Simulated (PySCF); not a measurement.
# Two-component Hartree-Fock for Mt⁷⁶⁺ (meitnerium, charge +76)

Start: [Ar] 3d10 4s2 4p3; 4p1/2 filled at m_j = -1/2, +1/2; 4p3/2 filled at m_j = +3/2. Calculated with PySCF 2.14 in an even-tempered Gaussian basis (15 s from 17 bohr⁻², ratio 2.8; 14 p from 22 bohr⁻², ratio 2.8; 9 d from 39 bohr⁻², ratio 2.8; 4 f from 89 bohr⁻², ratio 3): generalised Hartree-Fock with the X2C-1e Hamiltonian and a Gaussian nucleus; spin-orbit coupling (SO) screened by Boettger's factors.

```csv
spinor shell,electrons,"ε, screened SO (eV)",weight of nominal j (screened SO),"rms radius, screened SO (bohr)"
1s1/2,2,-183832.6,1.000,0.0114
2s1/2,2,-41323.0,1.000,0.0466
2p1/2,2,-40283.8,1.000,0.0382
2p3/2,4,-30982.2,1.000,0.0503
3s1/2,2,-14723.6,1.000,0.119
3p1/2,2,-14263.7,1.000,0.112
3d3/2,4,-11251.9,1.000,0.114
3d5/2,6,-10826.9,1.000,0.119
4s1/2,2,-7099.2,1.000,0.249
4p1/2,2,-6915.9,1.000,0.239
4p3/2,1,-6117.0,1.000,0.263
```

Where does 3p3/2 lie, and what is the 3p spin-orbit splitting (screened SO)?

At -11914.5 eV, 2349.2 eV above 3p1/2.

```tsv
quantity	screened SO
E (hartree)	-38265.42546
M_J	3/2
⟨J²⟩	3.750
⟨L²⟩	2.927
⟨S²⟩	1.723
```

Each row is a mean over spinors that exchange with the open shell spreads, by up to 21.539 eV (4s1/2).

Breit and QED terms are absent; they matter most for the inner s and p1/2 levels.

Densities and radii are taken from the X2C orbitals without a picture-change correction, which distorts them close to the nucleus.

The PySCF run behind this took 22 s (wall time) on one thread of Arm Neoverse N1. The host was shared with other jobs, which can slow a run. Work shared with other runs, such as the integrals, isn't counted.
